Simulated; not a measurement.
Saddle point of C$_{2}$H$_{7}$BO, closed shell (C₂H₇BO ([CH3][CH2][BH][OH]) → BHO ([BH][O]) + C₂H₆ (CC); bonds formed: C2–H5; bonds broken: B1–C2, O4–H5), PBE0-D4/def2-TZVP structure:

```xyz
11
angstrom
B -0.5657 1.2246 0.6333
C 0.5884 0.1237 -0.2119
C -0.0402 -1.2601 -0.1813
O -0.9812 2.1489 -0.1576
H -0.1092 1.1966 -0.6172
H -0.7299 0.8553 1.7626
H 1.0383 0.3163 -1.2009
H 1.4156 0.2491 0.4918
H -0.4561 -1.4827 0.8037
H 0.6920 -2.0355 -0.4153
H -0.8523 -1.3362 -0.9073
```

Energies are electronic, without zero-point energy. Barriers and step energies count from the start structure reached by relaxing down the imaginary mode; all methods use the PBE0-D4 structures, on which another method's saddle can fall below an end. Program: an electronic-structure code. Basis: def2-TZVPP, with def2-QZVPP for the basis limit. Cores are frozen in the correlated methods. B3LYP uses VWN-RPA correlation. Extrapolation: Hartree–Fock as exp(−7.88 √X), correlation as X^−2.97.

```csv
method,barrier (kJ/mol),step energy (kJ/mol)
SPW92,213.9,78.1
PBE-D4,224.0,42.7
BLYP-D4,236.7,19.7
r2SCAN-D4,240.2,46.8
B97M-V,?,42.9
PBE0-D4,248.9,56.6
B3LYP-D4,255.9,33.9
r2SCAN0-D4,257.9,57.7
BHLYP-D4,?,48.3
CAM-B3LYP-D4,263.4,42.0
wB97X-V,261.8,47.8
wB97M-V,258.1,43.3
B2PLYP,256.1,29.3
PBE-QIDH,259.9,54.8
RPA on PBE,257.5,28.3
HF,?,39.9
MP2,249.2,31.9
CCSD,274.9,40.0
CCSD(T),261.2,36.6
```

Q: Fill in the withheld barriers. (An estimate is asked for; the value comes from the calculation.)

A: Computed: B97M-V 256.1; HF 330.3; BHLYP-D4 285.1 kJ/mol. Each is the energy of the saddle less that of the start structure, by the same method.

For comparison, the barrier by CCSD(T) at an estimated basis limit (MP2 extrapolated from triple and quadruple zeta, plus CCSD(T) − MP2 in triple zeta) is 260.4 kJ/mol.

T1 diagnostic: at most 0.016.

Labels in which every atom is bracketed show which atoms are joined, not bond orders.

For scale, one of the runs: CCSD(T)/def2-TZVPP, 222 basis functions, launched by `dft run in.yaml --threads 4 --pin off --events-out ev --progress --plain --max-ram 9574MiB`. Time: 44 s of wall clock on 4 CPU threads of an Arm Neoverse V2; the host was shared. Peak host memory: 3.7 GiB.
